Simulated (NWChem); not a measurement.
```
                SMILES    formula       geometry optimised at
-  -------------------  ---------  --------------------------
A        F[Si](F)(F)OC   CH3F3OSi  B3LYP/6-31G* (spherical d)
B  F[C@@H]1[SiH2]OC1=O  C2H3FO2Si               PBE0/def2-SVP
C     F[Si@H]1OC(=O)C1  C2H3FO2Si               PBE0/def2-SVP
D        OC[Si](F)(F)F   CH3F3OSi  B3LYP/6-31G* (spherical d)
```

Question: Rank by dipole moment, lowest first, as NWChem gives it at TPSSh/def2-TZVP. Flexible species stand in one conformer each, which need not be the lowest.

Answer: D (1.80 D), A (2.43 D), C (3.64 D), B (4.16 D)
